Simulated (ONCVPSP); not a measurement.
# How hard is this H (Z = 1) ONCV potential?

ONCVPSP 4.0.1 input, shortened (lines: element, Z, core and valence counts, functional; n l f; lmax; l rc ep ncon nbas qcut; lloc lpopt rc5 dvloc0; l nproj debl; icmod fcfact rcfact), Wu-Cohen, scalar-relativistic:

```
  H 1.00    0    1  -118130      upf
    1    0    1.00
    1
    0    0.95    0.00    4    8    5.40
    1    0.95    0.41    3    7    9.40
    0    5    0.95    0.00
    0    0    1.10
    1    1    2.30
    0    0.00    0.00
```

Task: For each optimised wave give the share of its norm inside rc, the residual kinetic energy above qcut (Ha) and the cutoffs (Ha) for errors of 10, 1, 0.1 and 0.01 mHa per electron.

Result:

```json
{"wave": "1s", "norm inside rc": "0.265", "residual KE": "1.8e-03", "10 mHa": "8.2", "1 mHa": "17.4", "0.1 mHa": "148.6", "0.01 mHa": "193.6"}
{"wave": "p projector 1", "norm inside rc": "0.022", "residual KE": "6.5e-08", "10 mHa": "2.1", "1 mHa": "4.7", "0.1 mHa": "12.1", "0.01 mHa": "22.6"}
```

The occupied waves need 17 Ha and 149 Ha for 1 and 0.1 mHa.

Run time: the ONCVPSP run behind this needed 0.83 s of wall time on one thread (processor not recorded).
